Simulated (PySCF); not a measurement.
Geometry:
```csv
atom,x (Å),y (Å),z (Å)
W1,-0.003,0.000,-1.394
C2,-0.007,0.000,0.839
N3,-0.676,-0.818,1.685
C4,-0.442,-0.524,3.011
C5,0.416,0.528,3.013
N6,0.658,0.819,1.687
H7,-1.280,-1.556,1.346
H8,-0.892,-1.077,3.831
H9,0.863,1.081,3.834
H10,1.261,1.559,1.350
C11,0.001,-0.005,-3.428
O12,0.002,-0.009,-4.578
C13,2.056,0.012,-1.383
O14,3.204,0.027,-1.379
C15,-2.062,-0.007,-1.391
O16,-3.210,-0.016,-1.392
C17,-0.014,2.058,-1.394
O18,-0.015,3.206,-1.393
C19,0.004,-2.057,-1.386
O20,0.000,-3.206,-1.379
```

Geometry: PBE0-D3(BJ)/def2-SVP; GIAO shifts from PySCF, gas phase, scalar relativity only through the core potential, averaged over equivalent atoms.

At KT2/pcSseg-1 (def2-TZVP on W) (315 basis functions):
| atoms | δ (ppm) |
| --- | --- |
| C11 | 197.1 |
| C13/C15/C17/C19 | 192.2 |
| C2 | 175.1 |
| C4/C5 | 112.3 |
| N3/N6 | 200.3 |
| H7/H10 | 8.20 |
| H8/H9 | 6.79 |
| O12 | 401.2 |
| O14/O16/O18/O20 | 385.7 |

Referencing at the same level of theory: TMS for 13C (183.22 ppm) and 1H (31.18 ppm); 15N (264.30 ppm) vs NH3; 17O (330.66 ppm) against H2O.

Q: What do these become at PBE0/pcSseg-1 (def2-TZVP on W)?

A: 
```csv
atoms,δ at PBE0/pcSseg-1 (def2-TZVP on W),change
C11,219.5,+22.4
C13/C15/C17/C19,215.3,+23.1
C2,195.4,+20.3
C4/C5,121.5,+9.2
N3/N6,209.2,+8.9
H7/H10,8.39,+0.19
H8/H9,6.93,+0.14
O12,420.6,+19.4
O14/O16/O18/O20,407.6,+21.9
```

Referencing at the same level of theory: TMS for 13C (184.41 ppm) and 1H (31.27 ppm); 15N (265.67 ppm) vs NH3; H2O for 17O (334.56 ppm).

The largest change is at C13/C15/C17/C19 (carbon bonded to O, W). Cost: 315 basis functions. The order of the carbon signals is the same at both levels.

W is described by an effective core potential, so it has no shielding of its own here; spin–orbit effects on the atoms bonded to it, which can be large, are absent, and the values of these neighbours are rough. Unscaled 17O shifts of doubly bonded oxygen tend to come out too high, by tens of ppm or more. Experimental scales use liquid or dissolved standards, which lie at an offset from isolated NH3 (liquid NH3: subtract about 20 ppm) and H2O (liquid H2O: subtract about 36 ppm). Unscaled 15N shifts of sp2 nitrogen come out 20 to 40 ppm too high even then.

Wall times with 20 atoms in the input: KT2/pcSseg-1 W:def2-TZVP NMR shielding, 66 s; PBE0/pcSseg-1 W:def2-TZVP NMR shielding, 94 s. They ran on 2 threads of Intel Xeon 6975P-C. This isn't a like-for-like benchmark. The hosts were shared with other jobs.
